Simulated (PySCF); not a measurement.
Species: C₅H₁₁O₃P.
Z-matrix (Å and degrees, GFN2-xTB geometry), rows numbered from 1:
```
O 
P   1  1.4701
C   2  1.8590  1  109.76
O   3  1.3979  2  106.62  1    49.79
C   2  1.8347  1  114.03  3   119.70
C   5  1.5278  2  111.66  1   164.94
O   6  1.4075  5  113.18  2   -55.10
C   7  1.4057  6  114.08  5    70.07
C   8  1.5288  7  113.07  6   -70.80
H   3  1.0902  2  113.54  1   167.88
H   3  1.1018  2  108.58  1   -70.68
H   4  0.9690  3  107.45  2   -45.90
H   5  1.0935  2  105.88  1    44.44
H   5  1.0923  2  109.00  1   -72.01
H   6  1.1010  5  109.89  2    68.16
H   6  1.0940  5  110.01  2  -172.47
H   8  1.0939  7  105.27  6   169.12
H   8  1.1012  7  110.04  6    52.33
H   9  1.0931  2  105.72  1   -44.77
H   9  1.0916  2  110.00  1    71.87
```

Probes without a nucleus sit at each ring's centroid and 1 Å off its mean plane on both sides; NICS is minus the shielding there, NICSzz its component along the normal. Level: GIAO PBE0/pcSseg-1 (PySCF, non-relativistic, gas phase) on the GFN2-xTB geometry, one conformer.

Ring bond lengths (Å), with Mayer bond orders in brackets: P2–C5 1.835 (0.90), C5–C6 1.528 (0.99), C6–O7 1.407 (0.93), O7–C8 1.406 (0.94), C8–C9 1.529 (0.99), C9–P2 1.837 (0.90).

Q: Give the NICS values of each ring in ppm.

A: 
```
             ring                                                   type  NICS(0)  NICS(1), two faces  NICS(1)zz, two faces  rms pucker (Å)  centre to ring atoms, mean (Å)
P2–C5–C6–O7–C8–C9  6-membered ring with O and P; formal bonds all single     -3.1         -1.9 / -2.9             2.4 / 0.2            0.23                            1.53
```

Q: What can be read from them?

A: 
- P2–C5–C6–O7–C8–C9: mean NICS(1)zz 1.3 ppm, near zero. P2, C5, C6, C8, C9 have four or more neighbours; no verdict on aromaticity is drawn.

Q: Give the inner angles of the rings and the Hirshfeld charges of the ring atoms.

A: 
- P2–C5–C6–O7–C8–C9: P2 102.1° (+0.419 e), C5 111.7° (-0.122 e), C6 113.2° (+0.005 e), O7 114.1° (-0.144 e), C8 113.1° (+0.004 e), C9 111.2° (-0.121 e); sum 665.3° against 720° for a flat convex ring.

Q: What are the shieldings of the ring atoms and their hydrogens in the same run (means over atoms taken as equivalent)?

A: 
| atoms | environment | σ isotropic (ppm) | principal values of the symmetric part, first atom (ppm) |
| --- | --- | --- | --- |
| P2 | phosphoryl phosphorus | 314.0 | 227.2, 242.4, 472.4 |
| C5 (×2) | sp3 carbon bound to phosphorus | 154.0 | 141.3, 147.6, 176.9 |
| C6 (×2) | sp3 carbon bound to oxygen | 117.2 | 87.7, 94.9, 167.5 |
| O7 | cyclic ether oxygen | 284.0 | 233.2, 291.2, 327.5 |
| H13 (×2) | methylene hydrogen | 29.63 | 26.3, 28.2, 34.7 |
| H14 (×2) | methylene hydrogen | 29.89 | 25.9, 28.6, 34.5 |
| H15 (×2) | methylene hydrogen | 28.52 | 23.6, 28.7, 32.9 |
| H16 (×2) | methylene hydrogen | 27.29 | 22.0, 26.7, 33.1 |

Run time: the PBE0/pcSseg-1 NMR shielding run behind this (20 atoms in its input) took 67 s of wall time on one thread (processor not recorded).
